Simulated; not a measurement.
Species: Nb4+. Configuration: [Ar] 3d10 4s2 4p5.5 4d1 4f0.5 (fractional occupations, a model configuration).

Method: scalar-relativistic Kohn-Sham, PBE, spin-unpolarised, spherical densities, finite nucleus; Fermi nuclear charge, rms radius 4.324 fm; computed with a radial shooting solver on a logarithmic mesh with Libxc functionals.

Energy parts (eV):
| part | energy |
|---|---|
| total | -103822.480 |
| kinetic | 106902.576 |
| electron-nucleus | -248253.262 |
| Hartree | 40713.580 |
| exchange-correlation | -3185.373 |

Orbitals (lengths in bohr, moments of r in powers of bohr):
| orbital | occ. | eigenvalue (eV) | <r^4> |
|---|---|---|---|
| 1s | 2 | -18860.49 | 7.988e-06 |
| 2s | 2 | -2683.377 | 0.001493 |
| 2p | 6 | -2401.684 | 0.001071 |
| 3s | 2 | -490.7385 | 0.07846 |
| 3p | 6 | -398.6312 | 0.08735 |
| 3d | 10 | -248.1380 | 0.09896 |
| 4s | 2 | -107.0397 | 3.063 |
| 4p | 5.5 | -82.1083 | 4.646 |
| 4d | 1 | -46.1188 | 13.48 |
| 4f | 0.5 | -19.4037 | 169.3 |

The highest occupied level is 4f at -19.404 eV. The density falls to 0.001 e/bohr^3 at r = 3.49 bohr.

Cost: the run behind this took 0.12 s of wall time on one thread (processor not recorded).
